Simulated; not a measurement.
Species: At2.75+. Configuration: [Xe] 4f14 5d10 6s1.25 6p3 (fractional occupations, a model configuration). Method: Dirac Kohn-Sham, PBE, spin-unpolarised, spherical densities, finite nucleus; open shells fill j = l - 1/2 first; Fermi nuclear charge, rms radius 5.5391 fm; computed with a radial shooting solver on a logarithmic mesh with Libxc functionals.

Normalised radial functions P(r) = r R(r) (large component), r in bohr:

```
   r/bohr * 5p3/2, o 6s1/2 (the largest magnitude, 1.23, reaches the edge; | marks zero, & curves that meet)
0.0006895                             *o
0.0007963                             *o
 0.000927                             *o
 0.001079                             *o
 0.001256                             *o
 0.001451                             *o
 0.001689                             *o
 0.001966                             * o
 0.002289                             * o
 0.002644                             * o
 0.003078                             * o
 0.003583                             * o
 0.004138                             |*o
 0.004817                             |*o
 0.005608                             |*o
 0.006529                             |*o
  0.00754                             | &
 0.008778                             | &
  0.01022                             | &
   0.0119                             |o *
  0.01374                             |o  *
  0.01599                             o   *
  0.01862                             o    *
  0.02168                            o|     *
  0.02503                           o |      *
  0.02914                          o  |      *
  0.03393                          o  |       *
  0.03918                          o  |      *
  0.04561                          o  |     *
   0.0531                          o  |    *
  0.06182                           o | *
  0.07139                            *o
  0.08311                         *   | o
  0.09676                     *       |   o
   0.1126                   *         |    o
   0.1301                   *         |    o
   0.1514                    *        |  o
   0.1763                         *   |o
   0.2036                           o | *
    0.237                        o    |       *
    0.276                      o      |             *
   0.3213                       o     |              *
    0.371                          o  |            *
   0.4319                             | o  *
   0.5028                        *    |      o
   0.5854              *              |         o
    0.676      *                      |         o
    0.787  *                          |      o
   0.9162  *                          |o
    1.067      *               o      |
    1.232           *    o            |
    1.434           o     *           |
    1.669          o           *      |
    1.928           o             *   |
    2.244              o            * |
    2.613                  o         *|
    3.042                      o      *
    3.513                         o   *
     4.09                           o *
    4.761                            o*
    5.543                             &
    6.401                             &
    7.452                             &
```

5p3/2: eigenvalue -136.57 eV, 3 radial nodes at r = 0.0688, 0.196, 0.471 bohr, <r> = 0.919 bohr, 90 % of the charge inside 1.32 bohr. 6s1/2: eigenvalue -44.794 eV, 5 radial nodes at r = 0.0177, 0.0715, 0.184, 0.411, 0.929 bohr, <r> = 1.86 bohr, 90 % of the charge inside 2.65 bohr.

Time and hardware: the run behind this needed 0.19 s on one thread (processor not recorded).
